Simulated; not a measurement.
C4H4BN, SMILES C#CB1C=NC1.

Geometry optimised at B3LYP-D3(BJ)/def2-SVP. This is a generated structure with no PubChem entry under its InChIKey; it may be hypothetical.

Two levels are set side by side: PBE/def2-SVPD and PBE0/def2-SVPD. Energy differences of separate SCF runs at the same geometry; the states with an electron removed or added have multiplicity 2 and 2. Differences are taken from unrounded values.

```tsv
quantity	PBE
vertical ionisation energy (eV)	9.21
vertical electron affinity (eV)	0.42
vertical singlet–triplet gap (eV)	2.60
```

These are the PBE values. What does PBE0 give? (The exact figures need the calculation; the answer reports its results.)


```json
[
 {"quantity": "vertical ionisation energy (eV)", "PBE0": "9.37", "PBE minus PBE0": "-0.16"},
 {"quantity": "vertical electron affinity (eV)", "PBE0": "0.38", "PBE minus PBE0": "0.05"},
 {"quantity": "vertical singlet–triplet gap (eV)", "PBE0": "2.68", "PBE minus PBE0": "-0.09"}
]
```
